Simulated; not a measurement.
Basis sets compared for InMe2(OH) (C₂H₇InO). Charge 0, multiplicity 1. Geometry PBE-D4/def2-SVP. The program on 4 threads of Arm Neoverse V2 on a shared host; times are rough, and most runs start from earlier orbitals.

```tsv
atom	x (Å)	y (Å)	z (Å)
In1	0.162	-0.192	0.085
C2	-1.393	-0.316	1.592
H3	-1.793	0.682	1.852
H4	-0.967	-0.799	2.492
H5	-2.220	-0.944	1.206
C6	0.559	1.052	-1.661
H7	-0.267	0.937	-2.391
H8	1.514	0.763	-2.139
H9	0.610	2.115	-1.352
O10	1.539	-1.646	0.489
H11	2.256	-1.654	-0.173
```

In the def2 sets In takes a core potential; there is no spin–orbit coupling.

Binding counts from free atoms (In doublet, C triplet, H doublet, O triplet) in the same basis, without a counterpoise term.

```json
{"level": "PBE-D4/def2-SVP", "functions": "103", "energy (Eh)": "-345.4696", "HOMO (eV)": "-5.87", "LUMO (eV)": "-1.33", "binding per atom (eV)": "3.59", "wall time": "0.65 s"}
{"level": "PBE-D4/def2-TZVP (with forces)", "functions": "185", "energy (Eh)": "-345.6699", "HOMO (eV)": "-6.17", "LUMO (eV)": "-1.47", "binding per atom (eV)": "3.60", "wall time": "1.4 s"}
{"level": "r2SCAN-D4/def2-TZVP", "functions": "185", "energy (Eh)": "-345.8413", "HOMO (eV)": "-6.47", "LUMO (eV)": "-1.21", "binding per atom (eV)": "3.55", "wall time": "2.2 s"}
{"level": "PBE0-D4/def2-SVP", "functions": "103", "energy (Eh)": "-345.4842", "HOMO (eV)": "-7.35", "LUMO (eV)": "-0.64", "binding per atom (eV)": "3.53", "wall time": "0.85 s"}
{"level": "PBE0-D4/def2-TZVP", "functions": "185", "energy (Eh)": "-345.6791", "HOMO (eV)": "-7.45", "LUMO (eV)": "-0.77", "binding per atom (eV)": "3.53", "wall time": "1.6 s"}
```

Estimate the rows for PBE-D4/def2-TZVPD, r2SCAN-D4/def2-TZVPD, PBE0-D4/def2-TZVPD.


```tsv
level	functions	energy (Eh)	HOMO (eV)	LUMO (eV)	binding per atom (eV)	wall time
PBE-D4/def2-TZVPD	233	-345.6727	-6.26	-1.53	3.60	1.8 s
r2SCAN-D4/def2-TZVPD	233	-345.8435	-6.51	-1.24	3.56	3.4 s
PBE0-D4/def2-TZVPD	233	-345.6815	-7.49	-0.81	3.54	2.4 s
```
